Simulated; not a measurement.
Charge is removed step by step from the 7s level of Mt, starting from [Rn] 5f14 6d7 7s2. All-electron calculation, scalar-relativistic Kohn-Sham, SCAN, spin-unpolarised, spherical densities, finite nucleus; meta-GGA in the generalised Kohn-Sham scheme; Fermi nuclear charge, rms radius 6.02 fm (estimated from 0.836 A^(1/3) + 0.57 fm). Program: a radial shooting solver on a logarithmic mesh with Libxc functionals.

| removed (e) | E - E(0) (eV) | eigenvalue (eV) | E minus straight line (eV) |
|---|---|---|---|
| 0 | 0.000 | -8.477 | 0.000 |
| 0.25 | 2.360 | -10.413 | -0.726 |
| 0.5 | 5.203 | -12.350 | -0.967 |
| 0.75 | 8.530 | -14.282 | -0.726 |
| 1 | 12.341 | -16.218 | 0.000 |

Removing the whole electron costs 12.341 eV by Delta-SCF, against 8.477 eV from minus the eigenvalue at the starting occupation. Slater's transition state (half an electron removed) gives 12.350 eV. Integrating minus the eigenvalue over the occupation (Janak's theorem) gives 12.348 eV. In this scalar-relativistic scheme the density is built from large components alone, so the theorem holds only approximately. The mean slope of the eigenvalue, de/dn, is 7.74 eV per electron.

Timing: 5 timed runs behind this took 0.17 s of wall time each, on one thread (processor not recorded).
